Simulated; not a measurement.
C2H8GaN (`C[N](C)[GaH2]`) at its PBE0-D4/def2-TZVP geometry, where that method's forces vanish. The species carries charge 0 and has multiplicity 1.

```xyz
12

C    -0.2679    0.1814   -1.3631
N    -0.0021   -0.0661    0.0302
C     0.3089    1.1343    0.7620
Ga   -0.0537   -1.7212    0.7863
H    -0.4991   -0.7495   -1.8846
H    -1.1199    0.8641   -1.4968
H     0.5960    0.6433   -1.8634
H    -0.5180    1.8584    0.7205
H     1.1979    1.6374    0.3540
H     0.5040    0.9080    1.8121
H    -0.4102   -2.9021   -0.1710
H     0.2640   -1.7881    2.3136
```

Problem. What forces (eV/Å) does PBE-D4/def2-TZVPP give on these atoms? (Best estimate.)

Solution. The calculation gave: 
```
C1  -0.031 -0.025 -0.128
N2   0.000 -0.006  0.003
C3   0.032  0.079  0.104
Ga4 -0.010 -0.328  0.150
H5  -0.046 -0.184 -0.106
H6  -0.171  0.147 -0.033
H7   0.173  0.103 -0.106
H8  -0.165  0.156 -0.012
H9   0.179  0.112 -0.086
H10  0.039 -0.043  0.209
H11 -0.018 -0.035 -0.064
H12  0.018  0.025  0.069
```

Wall times of runs on this molecule (12 atoms): PBE-D4/def2-TZVPP single point, 3.1 s; PBE0-D4/def2-TZVPP single point, 3.2 s; PBE0-D4/def2-TZVP relaxation, 25 s; PBE0-D4/def2-TZVP vibrational analysis, 2.8 min. They ran on 4 threads of Arm Neoverse V1. The hosts were shared with other jobs. The program was a development build.
